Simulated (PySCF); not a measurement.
³³S chemical shifts

Non-relativistic Hamiltonian, isolated molecule, single conformer, equivalent nuclei averaged. σ from GIAO-PBE0/pcSseg-1; structure optimised with GFN2-xTB; PySCF 2.14.0 with density-fitted response routines.

Shieldings were converted by a linear fit to measured shifts: ³³S (scatter 33.3 ppm rms vs sulfate, solution or neat liquid). A few per cent of atoms miss by over 2 rms, more outside the fitted compound classes.

**Question.** Give the ³³S shifts of `SCc1ccccc1`, `C#C[C@@H](C)[C@@H]1SC[Si@H]1F`, `C#C[C@@H]1CSC[C@@H](F)[SiH2]1`.

**Answer.** 
| compound | environment | δ (ppm) |
| --- | --- | --- |
| SCc1ccccc1 | thiol sulfur | -314 |
| C#C[C@@H](C)[C@@H]1SC[Si@H]1F | sulfide sulfur | -326 |
| C#C[C@@H]1CSC[C@@H](F)[SiH2]1 | sulfide sulfur | -323 |

**Question.** Match the shifts -21, -71, -133, -273, -320 ppm to `C[Si@H](CF)c1cccs1`, `C#C[C@@H]1CSC[C@H](F)[SiH2]1`, `O=S1(=O)C=C(Cl)C(Cl)=C1`, `CSC=C1C=CC=C1`, `Fc1csc(CC[SiH3])c1`.

**Answer.** -21: O=S1(=O)C=C(Cl)C(Cl)=C1 (sulfone sulfur); -71: C[Si@H](CF)c1cccs1 (aromatic ring sulfur); -133: Fc1csc(CC[SiH3])c1 (aromatic ring sulfur); -273: CSC=C1C=CC=C1 (sulfide sulfur); -320: C#C[C@@H]1CSC[C@H](F)[SiH2]1 (sulfide sulfur).

Time and hardware: 8 timed runs behind this (PBE0/pcSseg-1 NMR shielding; inputs of 11 to 18 atoms) took 23 to 84 s of wall time each (median 70 s), on one thread of Arm Neoverse N1 or Arm Neoverse V2 (where recorded). Some hosts were shared with other jobs.
